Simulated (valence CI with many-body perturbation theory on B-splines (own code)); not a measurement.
## Energy levels of Ts103+

Computed by valence CI with perturbative core correlation (CI+MBPT): four valence electrons over a frozen Dirac-Fock core [Ne], a basis of 11 s, 11 p, 10 d, 8 f, 5 g, 2 h functions for each j, with the one-electron correlation potential Σ1, the two-electron term Σ2, the three-electron term Σ3, Breit, model QED; selected CI, second order for the rest, scaled by the run's own slope (own B-spline code, finite nucleus).

The last digits are not significant, and no measured levels were compared; by estimate large intervals hold to a few tenths of a per cent, small ones and those within an open d or f shell to about a per cent. Among the levels kept, up to 930 cm⁻¹ of a level comes from second order outside the variational space, and about a tenth of that is noise between levels of different J, which matters for small intervals. The start configuration was taken from a lighter ion of the sequence.

Levels 46 to 90 of 181, with energies above the lowest level, (3s^2 3p1/2^2) J=0. "Leading %" is the weight of the configuration and term that name the level; weights of strongly mixed levels are sums over their largest components and can fall short. In the jj column 3d3/2^4 stands for four electrons in 3d with j = 3/2.

```
No.  Configuration  Term  J  E (eV)  Leading %                    Leading jj      g    Second component
 46      3s2 3p 3d   1D°  2  8843.8         45       3s^2 3p3/2 3d5/2 (99 %)  1.181  42 % 3s2 3p 3d 3P°
 47         3p3 3d   3P°  0  8849.4         49    3p1/2^2 3p3/2 3d3/2 (74 %)            17 % 3p3 3d 5D°
 48         3p3 3d   3F°  3  8856.6         16    3p1/2^2 3p3/2 3d3/2 (59 %)  0.992     14 % 3p3 3d 3G°
 49      3s 3p 3d2   5G°  2  8859.6         27       3s 3p1/2 3d3/2^2 (56 %)  0.751  19 % 3s 3p 3d2 3F°
 50         3p3 3d   3D°  1  8861.2         33    3p1/2^2 3p3/2 3d3/2 (87 %)  1.008     24 % 3p3 3d 3P°
 51      3s2 3p 3d   3D°  3  8875.1         68       3s^2 3p3/2 3d5/2 (98 %)  1.197  29 % 3s2 3p 3d 1F°
 52      3s 3p 3d2   5G°  3  8888.9         12       3s 3p1/2 3d3/2^2 (60 %)  0.980  11 % 3s 3p 3d2 3G°
 53      3s2 3p 3d   1P°  1  8897.1         60       3s^2 3p3/2 3d5/2 (99 %)  1.059  28 % 3s2 3p 3d 3P°
 54      3s 3p 3d2   3P°  0  8947.9         42       3s 3p1/2 3d3/2^2 (75 %)         30 % 3s 3p 3d2 5D°
 55      3s 3p 3d2   3D°  1  8951.1         33       3s 3p1/2 3d3/2^2 (99 %)  0.791  20 % 3s 3p 3d2 5F°
 56      3s 3p 3d2   3D°  1  8963.9         25       3s 3p1/2 3d3/2^2 (89 %)  1.024  15 % 3s 3p 3d2 3P°
 57      3s 3p 3d2   3D°  2  8971.8         26       3s 3p1/2 3d3/2^2 (87 %)  1.087  12 % 3s 3p 3d2 5F°
 58      3s 3p2 3d    5D  4  9089.9         46  3s 3p1/2 3p3/2 3d5/2 (100 %)  1.351   34 % 3s 3p2 3d 5F
 59      3s 3p2 3d    3P  2  9128.2         35   3s 3p1/2 3p3/2 3d5/2 (98 %)  1.339   17 % 3s 3p2 3d 5P
 60      3s 3p2 3d    3G  5  9128.3         66  3s 3p1/2 3p3/2 3d5/2 (100 %)  1.228   34 % 3s 3p2 3d 5F
 61      3s 3p2 3d    5P  3  9144.2         37   3s 3p1/2 3p3/2 3d5/2 (99 %)  1.312   32 % 3s 3p2 3d 3F
 62      3s 3p2 3d    3D  3  9162.0         60   3s 3p1/2 3p3/2 3d5/2 (97 %)  1.238   14 % 3s 3p2 3d 3F
 63      3s 3p2 3d    3P  1  9170.5         31  3s 3p1/2 3p3/2 3d5/2 (100 %)  1.163   28 % 3s 3p2 3d 3D
 64      3s 3p2 3d    3F  4  9171.8         46   3s 3p1/2 3p3/2 3d5/2 (98 %)  1.156   29 % 3s 3p2 3d 1G
 65      3s 3p2 3d    1D  2  9178.9         34   3s 3p1/2 3p3/2 3d5/2 (98 %)  1.072   16 % 3s 3p2 3d 3P
 66      3s 3p2 3d    3D  3  9189.7         39   3s 3p1/2 3p3/2 3d5/2 (89 %)  1.167   14 % 3s 3p2 3d 1F
 67      3s 3p2 3d    3F  4  9191.4         55   3s 3p1/2 3p3/2 3d5/2 (87 %)  1.130   22 % 3s 3p2 3d 3G
 68      3s 3p2 3d    3P  1  9197.4         34   3s 3p1/2 3p3/2 3d5/2 (88 %)  1.042   29 % 3s 3p2 3d 3D
 69      3s 3p2 3d    1D  2  9220.5         16   3s 3p1/2 3p3/2 3d5/2 (80 %)  1.158   15 % 3s 3p2 3d 3P
 70      3s 3p2 3d    3D  1  9221.7         26   3s 3p1/2 3p3/2 3d5/2 (94 %)  1.165   25 % 3s 3p2 3d 1P
 71      3s 3p2 3d    1F  3  9222.2         35   3s 3p1/2 3p3/2 3d5/2 (86 %)  1.087   31 % 3s 3p2 3d 3F
 72      3s 3p2 3d    3P  0  9223.5         55   3s 3p1/2 3p3/2 3d5/2 (98 %)          41 % 3s 3p2 3d 1S
 73      3s 3p2 3d    3D  2  9238.7         31   3s 3p1/2 3p3/2 3d5/2 (97 %)  1.134   26 % 3s 3p2 3d 3P
 74        3p2 3d2    3F  2  9242.5         39        3p1/2^2 3d3/2^2 (96 %)  0.764     19 % 3p2 3d2 5G
 75        3p2 3d2    3P  0  9291.9         59        3p1/2^2 3d3/2^2 (99 %)            23 % 3p2 3d2 5D
 76        3s2 3d2    3F  3  9297.7         71       3s^2 3d3/2 3d5/2 (71 %)  1.050    9 % 3s 3p2 3d 3F
 77        3s2 3d2    1G  4  9312.3         66       3s^2 3d3/2 3d5/2 (84 %)  1.028     18 % 3s2 3d2 3F
 78        3s2 3d2    3P  2  9313.9         39       3s^2 3d3/2 3d5/2 (77 %)  1.136     19 % 3s2 3d2 1D
 79        3s2 3d2    3P  1  9324.1         82       3s^2 3d3/2 3d5/2 (82 %)  1.451    7 % 3s 3p2 3d 3P
 80         3p3 3d   3F°  4  9512.7         37    3p1/2^2 3p3/2 3d5/2 (74 %)  1.182     17 % 3p3 3d 5D°
 81      3s 3p 3d2   5G°  3  9515.2         29   3s 3p1/2 3d3/2 3d5/2 (92 %)  1.083  19 % 3s 3p 3d2 5F°
 82      3s 3p 3d2   5D°  2  9520.1         14   3s 3p1/2 3d3/2 3d5/2 (70 %)  1.200   9 % 3s 3p 3d2 5P°
 83      3s 3p 3d2   5D°  1  9534.3         36   3s 3p1/2 3d3/2 3d5/2 (97 %)  1.728  33 % 3s 3p 3d2 5P°
 84      3s 3p 3d2   5G°  4  9537.0         32   3s 3p1/2 3d3/2 3d5/2 (90 %)  1.091  20 % 3s 3p 3d2 3G°
 85         3p3 3d   3P°  2  9544.0         13    3p1/2^2 3p3/2 3d5/2 (58 %)  1.165     12 % 3p3 3d 1D°
 86         3p3 3d   3D°  3  9562.4         23    3p1/2^2 3p3/2 3d5/2 (67 %)  1.180     10 % 3p3 3d 1F°
 87      3s 3p 3d2   3G°  5  9569.4         32  3s 3p1/2 3d3/2 3d5/2 (100 %)  1.073  31 % 3s 3p 3d2 3H°
 88      3s 3p 3d2   3G°  3  9571.9         42  3s 3p1/2 3d3/2 3d5/2 (100 %)  0.978  17 % 3s 3p 3d2 3F°
 89      3s 3p 3d2   3H°  4  9577.5         45   3s 3p1/2 3d3/2 3d5/2 (97 %)  0.916  22 % 3s 3p 3d2 1G°
 90         3p3 3d   1P°  1  9584.6         22    3p1/2^2 3p3/2 3d5/2 (76 %)  1.105     21 % 3p3 3d 3P°
```

Where two levels of one J and parity lie close, their mixing, g and order are uncertain.

Run time: the calculation behind this took 2.3 min (wall time) on one thread of Intel Xeon Platinum 8488C (Sapphire Rapids). The host was shared with other jobs.
